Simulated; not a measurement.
BC₇⁻. Total charge -1; triplet. Geometry PBE-D4/def2-SVP, that of the neutral doublet; atoms count from 1.

```xyz
8

B     0.768    0.719    1.046
C    -1.879   -0.519   -0.394
C     2.014    0.495    0.316
C    -1.349    0.165    0.656
C     0.490   -0.761   -1.462
C    -0.764   -0.739   -1.081
C     1.324   -0.137   -0.600
C    -0.604    0.776    1.519
```

The highest occupied level of the charge -1 triplet lies above zero (up to 0.36 eV). By energy differences its removal costs 1.43 eV (vertical, to the charge 0 doublet, at PBE0-D4/def2-TZVPD); a positive level beside a positive removal energy at the same level points to self-interaction error. At PBE0-D4/def2-TZVPD a singlet of charge -1 lies 0.74 eV below the triplet at the same geometry. The structure comes from a short search, and lower isomers may exist.

Q: Estimate the Mulliken populations from the PBE0/def2-TZVPD orbitals of the program.

A: 
```tsv
atom	charge (e)	spin (α − β)
B1	-0.13	0.38
C2	-0.97	0.34
C3	-0.55	0.35
C4	0.57	0.13
C5	-0.96	0.26
C6	0.67	0.15
C7	0.70	0.11
C8	-0.34	0.29
```
Mulliken values and Mayer orders depend strongly on the basis. With diffuse functions, as here, like atoms can get unlike values, and bond orders can come out too low or too high.

Q: Where does the spin sit?

A: Summed by element: B 0.38, C 1.62, of 2 unpaired in all. Largest on single atoms: B1 0.38, C3 0.35, C2 0.34.

Q: And the Mayer bond orders between bonded heavy atoms (over 0.3)?

A: B1–C3 1.20 (1.46 Å); B1–C7 0.39 (1.94 Å); B1–C8 1.30 (1.45 Å); C2–C4 1.05 (1.36 Å); C2–C6 1.11 (1.33 Å); C3–C7 1.17 (1.31 Å); C4–C8 1.25 (1.29 Å); C5–C6 1.12 (1.31 Å); C5–C7 0.92 (1.35 Å).
